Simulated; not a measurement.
Results of a calculation; reference values are marked as such.
Question: Coulomb parameter of the 4d shell of the niobium ion Nb+ in the model configuration [Kr] 4d3 5p1, as a second difference U = [E(n + 1) + E(n - 1) - 2 E(n)] / (1)^2 with all orbitals relaxed. "Bare": the charge of the atom changes with n. "Screened": the 5p shell takes up the change at fixed total charge, which measures U(4d,4d) + U(5p,5p) - 2 U(4d,5p). Level of theory: scalar-relativistic Kohn-Sham, SCAN, spin-unpolarised, spherical densities, finite nucleus; meta-GGA in the generalised Kohn-Sham scheme; Fermi nuclear charge, rms radius 4.324 fm (a radial shooting solver on a logarithmic mesh with Libxc functionals). Estimate both.

Answer: U(bare) = 9.295 eV, U(screened by 5p) = 1.795 eV, against the Slater integral F0(4d,4d) = 12.957 eV with frozen orbitals.

Run times: 5 timed runs behind this took 0.13 to 0.15 s of wall time each (median 0.15 s), on one thread (processor not recorded).
